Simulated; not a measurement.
The structure below was handed to an optimiser as a first guess. BH2(OH), start shape: T-shaped, trans H/O.

```xyz
5

B     -0.0546     0.0000    -0.4526
O     -0.0546     0.0000     1.0499
H     -0.9337     0.0000     1.4598
H     -0.0546     0.0000    -1.6045
H      1.0973     0.0000    -0.4526
```
Charge 0, spin multiplicity 1.

### Question
Does this structure survive relaxation with frozen-core CCSD(T)/def2-TZVP, restricted, and what comes out?

### Answer
After 9 energy evaluations the energy has fallen by 250.1 kJ/mol and the intended bonds are there, in a shape that is trigonal planar. The end point (Cs): minimum.

Final distances B1–O2 1.358 Å, B1–H4 1.200 Å, B1–H5 1.194 Å; angles at B1 117, 120, 123°.

Bonds are judged by distance (1.2 times the sum of covalent radii, 1.32 for bridging hydrogen, 1.5 where pieces are held stiffly; atoms across a flat four-ring of two O, N, S or halogen bridges, and doubly bridged s-block atoms, are not joined).
